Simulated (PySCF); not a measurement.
**Pb(II) with different ligands**

Computed with PySCF 2.14.0, PBE, def2-SVP on the ligands, density fitting, scalar-relativistic core potentials, no spin-orbit coupling, vacuum. The metal has def2-SVP with ECP60. Each complex is relaxed within the symmetry of a template of the same shape. Distances are means of the shortest metal–ligand contacts, charges and spins Mulliken's; removal energies are rigid, with the ligand's formal charge and no counterpoise, so too large; for an anion taken off a cation in vacuum most of it is the attraction of opposite charges, and multiply charged cations can part far more cheaply with an electron moved from ligand to metal.

| complex | point group | M–first ligand (Å) | charge on M (e) | HOMO–LUMO gap (eV) | removal of one first-named ligand (eV) | strongest infrared band, degenerate modes summed (cm⁻¹) | unstable modes (below −25 cm⁻¹) |
| --- | --- | --- | --- | --- | --- | --- | --- |
| [Pb(CH3)3]− | C3v | 2.403 | 0.06 | 4.16 | 3.86 | 2926 | 0 |
| [Pb(SH)3]− | C3 | 2.705 | 0.22 | 3.64 | 3.09 | 231 | 0 |
| [Pb(BH4)3]− | C3 | 2.246 | 0.42 | 4.40 | 2.49 | 2098 | 0 |

Task: What does the calculation give for [PbCl3]−?

Result: point group: C3v, M–first ligand (Å): 2.616, charge on M (e): 0.42, HOMO–LUMO gap (eV): 4.11, removal of one first-named ligand (eV): 3.31, strongest infrared band, degenerate modes summed (cm⁻¹): 249, unstable modes (below −25 cm⁻¹): 0.
```xyz
4

Pb    0.0000    0.0000    0.5001
Cl    2.3462    0.0000   -0.6576
Cl   -1.1731    2.0319   -0.6576
Cl   -1.1731   -2.0319   -0.6576
```

Moved off a saddle point of the template and relaxed again: [Pb(SH)3]−. One start shape was tried for each, so a minimum needn't be the lowest isomer.

Cost: 13 timed runs behind this (inputs of 4 to 16 atoms) needed 1.7 s to 3 min of wall time each (median 28 s), on 2 threads of Arm Neoverse V1 or Arm Neoverse V2. The hosts were shared with other jobs.
